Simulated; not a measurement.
Md IV, 98 electrons, occupied as [Rn] 5f11 7p1 (not the ground configuration). Method: Dirac Kohn-Sham, PBEsol, spin-unpolarised, spherical densities, finite nucleus; open shells fill j = l - 1/2 first; Fermi nuclear charge, rms radius 5.89 fm (estimated from 0.836 A^(1/3) + 0.57 fm); computed with a radial shooting solver on a logarithmic mesh with Libxc functionals.

Radial electron density D(r) = 4 pi r^2 rho(r):

| r (bohr) | D(r) (e/bohr) |
|---|---|
| 0.0004989 | 16.29 |
| 0.0005854 | 20.04 |
| 0.000687 | 24.55 |
| 0.0008062 | 29.93 |
| 0.0009461 | 36.28 |
| 0.00111 | 43.74 |
| 0.001292 | 51.92 |
| 0.001517 | 61.75 |
| 0.00178 | 72.83 |
| 0.002089 | 85.07 |
| 0.002451 | 98.26 |
| 0.002876 | 112.1 |
| 0.003376 | 125.9 |
| 0.003961 | 139.1 |
| 0.004649 | 150.6 |
| 0.005455 | 159.6 |
| 0.006351 | 164.9 |
| 0.007453 | 166.5 |
| 0.008746 | 163.9 |
| 0.01026 | 158.0 |
| 0.01204 | 150.8 |
| 0.01413 | 145.0 |
| 0.01659 | 144.0 |
| 0.01946 | 149.9 |
| 0.02284 | 163.0 |
| 0.0268 | 180.0 |
| 0.03145 | 194.5 |
| 0.03662 | 200.0 |
| 0.04297 | 193.7 |
| 0.05043 | 178.6 |
| 0.05918 | 165.4 |
| 0.06945 | 165.2 |
| 0.0815 | 179.6 |
| 0.09564 | 195.9 |
| 0.1122 | 195.4 |
| 0.1317 | 172.1 |
| 0.1546 | 142.1 |
| 0.1799 | 129.7 |
| 0.2111 | 138.7 |
| 0.2478 | 149.3 |
| 0.2908 | 136.9 |
| 0.3412 | 102.9 |
| 0.4004 | 70.31 |
| 0.4699 | 55.56 |
| 0.5514 | 53.47 |
| 0.6471 | 50.65 |
| 0.7594 | 42.28 |
| 0.8912 | 32.15 |
| 1.037 | 24.20 |
| 1.218 | 17.70 |
| 1.429 | 12.12 |
| 1.677 | 7.330 |
| 1.968 | 3.829 |
| 2.309 | 1.822 |
| 2.71 | 0.9235 |
| 3.18 | 0.5560 |
| 3.731 | 0.3412 |
| 4.379 | 0.1725 |
| 5.098 | 0.06849 |
| 5.982 | 0.01822 |
| 7.02 | 0.003159 |
| 8.238 | 0.0003351 |

D(r) has 4 maxima, at r = 0.00728, 0.0366, 0.104, 0.250 bohr, and minima at 0.0158, 0.0641, 0.181 bohr, inside which lie 2.14, 10.73, 30.37 electrons.

Timing: the run behind this took 0.28 s of wall time on one thread (processor not recorded).
